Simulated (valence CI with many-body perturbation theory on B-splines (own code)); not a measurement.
## E1 line list for Sg24+

Calculated by configuration interaction combined with many-body perturbation theory (CI+MBPT): four valence electrons over a frozen Dirac-Fock core [Xe] 4f14 5d10, radial functions for each j: 8 s, 8 p, 9 d, 9 f, 6 g, 3 h, 2 i, with the one-electron correlation potential Σ1 (screened to all orders), the two-electron term Σ2, the three-electron term Σ3, Breit, model QED; selected single and double excitations, second order for the rest, scaled by the run's own slope (own B-spline code, finite nucleus).

No measured spectrum was set against this ion. As an estimate, terms of the open shell hold to a few per cent of their energy, and close levels can change places; configurations with another count of f electrons can be misplaced by thousands of cm⁻¹. Core correlation moves these levels by up to 20000 cm⁻¹, and in measured spectra 5 to 20 % of such shifts remained as error; rates that hang on mixing are uncertain with them. The start configuration was taken from a lighter ion of the sequence.

Lines 51 to 100 of 160 in falling wavelength, among levels below 163070 cm⁻¹, chosen from the strongest by gf and those to the six lowest levels. Wavelengths and rates use the calculated energies, so an error of 2000 cm⁻¹ moves a line at 1939 Å by 3.9 % and its rate by three times that or more. Electric multipoles are in the length gauge, E1 and E2 with the static RPA response of the core. Weak lines are less certain than strong ones. Lines between different terms over intervals too small for the method are left out, as are lines whose strength nearly cancels. Where a level lies close to another of its J and parity, the split of strength between their lines is uncertain. The highest levels of a list are the least certain.

Levels are named by their leading jj configuration (3d3/2^4 stands for four electrons in 3d with j = 3/2), which in mixed levels can hold well under half, so a name can repeat and another be missing. Letters in brackets count levels of one name in rising energy.

```
λ vac (Å)                       Upper                   Lower   A (s⁻¹)  S (a.u.)
     1939  (5f5/2^2 5f7/2 6s) J=1 [c]  (5f5/2 5f7/2 6s^2) J=1  1.36e+04  1.47e-04
     1932  (5f5/2^2 5f7/2 6s) J=1 [b]  (5f5/2 5f7/2 6s^2) J=2  5.33e+04  5.70e-04
     1875  (5f5/2^2 5f7/2 6s) J=7 [b]  (5f5/2 5f7/2 6s^2) J=6  3.58e+03  1.75e-04
     1858  (5f5/2 5f7/2^2 6s) J=4 [b]      (5f7/2^2 6s^2) J=4  1.68e+04  4.80e-04
     1835        (5f5/2^3 6s) J=2 [a]      (5f5/2^2 6s^2) J=2  6.33e+04  9.65e-04
     1830  (5f5/2^2 5f7/2 6s) J=5 [c]  (5f5/2 5f7/2 6s^2) J=6  1.45e+04  4.84e-04
     1820  (5f5/2^2 5f7/2 6s) J=6 [c]  (5f5/2 5f7/2 6s^2) J=6  5.64e+04  2.18e-03
     1778  (5f5/2^2 5f7/2 6s) J=5 [b]  (5f5/2 5f7/2 6s^2) J=5  5.51e+03  1.68e-04
     1769  (5f5/2^2 5f7/2 6s) J=4 [b]  (5f5/2 5f7/2 6s^2) J=3  1.10e+04  2.71e-04
     1765  (5f5/2^2 5f7/2 6s) J=4 [b]  (5f5/2 5f7/2 6s^2) J=4  4.24e+03  1.04e-04
     1764               (5f5/2^4) J=2        (5f5/2^3 6s) J=3  4.87e+04  6.61e-04
     1762  (5f5/2^2 5f7/2 6s) J=3 [d]  (5f5/2 5f7/2 6s^2) J=2  1.16e+04  2.19e-04
     1757  (5f5/2 5f7/2^2 6s) J=4 [c]      (5f7/2^2 6s^2) J=4  3.56e+03  8.58e-05
     1746  (5f5/2^2 5f7/2 6s) J=1 [a]      (5f5/2^2 6s^2) J=0  1.33e+04  1.05e-04
     1732          (5f7/2^2 6s^2) J=4        (5f5/2^3 6s) J=4  2.32e+02  5.34e-06
     1663  (5f5/2^2 5f7/2 6s) J=4 [c]  (5f5/2 5f7/2 6s^2) J=3  1.37e+04  2.80e-04
     1656  (5f5/2^2 5f7/2 6s) J=3 [b]  (5f5/2 5f7/2 6s^2) J=3  3.06e+04  4.80e-04
     1631  (5f5/2 5f7/2^2 6s) J=5 [c]      (5f7/2^2 6s^2) J=6  1.81e+04  4.26e-04
     1623  (5f5/2^2 5f7/2 6s) J=2 [d]  (5f5/2 5f7/2 6s^2) J=2  1.34e+04  1.41e-04
     1591               (5f5/2^4) J=2    (5f5/2^3 6s) J=2 [b]  1.24e+04  1.23e-04
     1581  (5f5/2^2 5f7/2 6s) J=5 [d]  (5f5/2 5f7/2 6s^2) J=6  5.14e+04  1.10e-03
     1579        (5f5/2^3 6s) J=2 [b]      (5f5/2^2 6s^2) J=2  9.90e+02  9.61e-06
     1556  (5f5/2^2 5f7/2 6s) J=6 [b]  (5f5/2 5f7/2 6s^2) J=5  1.34e+04  3.25e-04
     1556  (5f5/2^2 5f7/2 6s) J=4 [b]  (5f5/2 5f7/2 6s^2) J=5  2.44e+03  4.08e-05
     1534  (5f5/2 5f7/2^2 6s) J=7 [a]  (5f5/2 5f7/2 6s^2) J=6  9.42e+03  2.52e-04
     1521  (5f5/2^2 5f7/2 6s) J=3 [c]  (5f5/2 5f7/2 6s^2) J=4  9.27e+03  1.13e-04
     1474  (5f5/2^2 5f7/2 6s) J=4 [c]  (5f5/2 5f7/2 6s^2) J=5  1.28e+01  1.83e-07
     1447  (5f5/2^2 5f7/2 6s) J=2 [c]  (5f5/2 5f7/2 6s^2) J=3  6.71e+04  5.01e-04
     1439  (5f5/2 5f7/2^2 6s) J=2 [a]  (5f5/2 5f7/2 6s^2) J=1  1.65e+05  1.21e-03
     1438            (5f5/2^3 6s) J=3      (5f5/2^2 6s^2) J=2  2.86e+04  2.94e-04
     1398  (5f5/2^2 5f7/2 6s) J=1 [b]      (5f5/2^2 6s^2) J=0  2.79e+04  1.13e-04
     1395               (5f5/2^4) J=2    (5f5/2^3 6s) J=2 [a]  1.87e+05  1.25e-03
     1381               (5f5/2^4) J=4        (5f5/2^3 6s) J=5  2.14e+03  2.51e-05
     1320  (5f5/2^2 5f7/2 6s) J=3 [d]  (5f5/2 5f7/2 6s^2) J=3  8.66e+03  6.89e-05
     1312               (5f5/2^4) J=2        (5f5/2^3 6s) J=1  1.99e+05  1.11e-03
     1277  (5f5/2^2 5f7/2 6s) J=5 [c]  (5f5/2 5f7/2 6s^2) J=5  7.94e+04  8.96e-04
     1273      (5f5/2 5f7/2^2 6s) J=0  (5f5/2 5f7/2 6s^2) J=1  1.78e+05  1.81e-04
     1271  (5f5/2^2 5f7/2 6s) J=6 [c]  (5f5/2 5f7/2 6s^2) J=5  8.73e+04  1.15e-03
     1270  (5f5/2 5f7/2^2 6s) J=2 [a]  (5f5/2 5f7/2 6s^2) J=2  1.71e+04  8.65e-05
     1264  (5f5/2 5f7/2^2 6s) J=3 [a]  (5f5/2 5f7/2 6s^2) J=2  2.51e+04  1.75e-04
     1260  (5f5/2^2 5f7/2 6s) J=5 [d]  (5f5/2 5f7/2 6s^2) J=4  4.61e+03  5.01e-05
     1241  (5f5/2^2 5f7/2 6s) J=2 [d]  (5f5/2 5f7/2 6s^2) J=3  3.12e+04  1.47e-04
     1240  (5f5/2^2 5f7/2 6s) J=1 [c]      (5f5/2^2 6s^2) J=0  5.91e+04  1.67e-04
     1212  (5f5/2^2 5f7/2 6s) J=2 [a]      (5f5/2^2 6s^2) J=2  1.93e+04  8.48e-05
     1203               (5f5/2^4) J=4        (5f5/2^3 6s) J=4  1.28e+04  9.87e-05
     1198  (5f5/2^2 5f7/2 6s) J=3 [a]      (5f5/2^2 6s^2) J=2  3.02e+04  1.80e-04
     1197  (5f5/2^2 5f7/2 6s) J=5 [a]      (5f5/2^2 6s^2) J=4  4.14e+02  3.85e-06
     1179  (5f5/2^2 5f7/2 6s) J=4 [d]  (5f5/2 5f7/2 6s^2) J=3  6.17e+03  4.49e-05
     1177  (5f5/2^2 5f7/2 6s) J=4 [d]  (5f5/2 5f7/2 6s^2) J=4  7.89e+03  5.71e-05
     1172      (5f5/2 5f7/2^2 6s) J=1  (5f5/2 5f7/2 6s^2) J=2  6.94e+04  1.66e-04
```

Cost: the calculation behind this needed 9.2 min of wall time on one thread of Intel Xeon at 2.3 GHz. The host was shared with other jobs.
